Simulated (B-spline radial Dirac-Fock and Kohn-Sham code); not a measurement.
**Auger decay of the 3d5/2 hole in Fr**

System: atomic francium in the configuration [Rn] 7s1.

The computed values come from a radial atomic solver: a relativistic independent-particle model: LDA orbitals of the hole state, radiative multipoles to third order, Auger rates from the Coulomb interaction with a continuum orbital, Dirac-Fock energies. Kinetic energies are configuration averages from the vacuum level; the two-hole energies are estimated from single-hole states.

```
transition  kinetic energy (eV)  width (meV)  share (%)
   M5-N1N5               1228.3          105        3.4
   M5-N2N5               1374.4          108        3.5
   M5-N3N5               1546.6          159        5.2
   M5-N4N5               1781.3          226        7.4
   M5-N5N5               1813.5          251        8.2
   M5-N4N7               2101.9          131        4.3
   M5-N5N6               2126.2          203        6.7
   M5-N5N7               2135.8          328       10.7
   M5-N6N7               2446.3          553       18.1
   M5-N7N7               2454.6          378       12.4
```

The listed channels hold 80 % of the non-radiative rate. Summed by principal shells, of 3.06 eV in all: MNN 86.6 %, MNO 12.2 %, MOO 0.6 %, MNP 0.6 %.
